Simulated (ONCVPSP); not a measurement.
# Cutoff test, cobalt (Co), ONCV

```json
{"Element": "cobalt", "Generator": "ONCVPSP 4.0.1", "Type": "optimised norm-conserving Vanderbilt (ONCV)", "Functional": "PBE", "Relativity": "scalar-relativistic", "Frozen core": "[Ar]", "Valence charge": "9", "Reference configuration": "3d7 4s1.75 (charge +0.25)", "Partial waves": "4s: rc 2.05 bohr, ncon 4, nbas 9, qcut 2.9 1/bohr, 1 projector; p scattering state at 0.11 Ha: rc 1.95 bohr, ncon 3, nbas 6, qcut 3.9 1/bohr, 2 projectors, debl 2.9 Ha; 3d: rc 1.45 bohr, ncon 4, nbas 9, qcut 11.6 1/bohr, 2 projectors, debl 2.6 Ha", "Local potential": "polynomial inside 1.15 bohr (lpopt 5, dvloc0 0 Ha)", "Core correction": "none"}
```

Problem. For each optimised wave give the share of its norm inside rc, the residual kinetic energy above qcut (Ha) and the cutoffs (Ha) for errors of 10, 1, 0.1 and 0.01 mHa per electron.

Solution.

```tsv
wave	norm inside rc	residual KE	10 mHa	1 mHa	0.1 mHa	0.01 mHa
4s	0.255	1.7e-03	2.7	5.1	31.7	54.8
p projector 1	0.224	7.6e-05	1.9	4.7	6.8	40.5
p projector 2	0.135	1.3e-02	9.0	39.6	73.2	not reached
3d	0.794	6.3e-07	42.1	50.1	56.5	61.4
d projector 2	0.098	3.1e-06	41.8	51.3	58.5	64.1
```

The occupied waves need 50 Ha and 57 Ha for 1 and 0.1 mHa. Note: ghosts flagged at negative energy: s at -74.1 eV; GHOST(+) flagged for p at 106.2 eV. A true bound ghost makes a file unfit for plane-wave use. 1 of 4 tests not solved or not reliable.

Run time: the ONCVPSP run behind this took 3.5 s of wall time on one thread (processor not recorded).
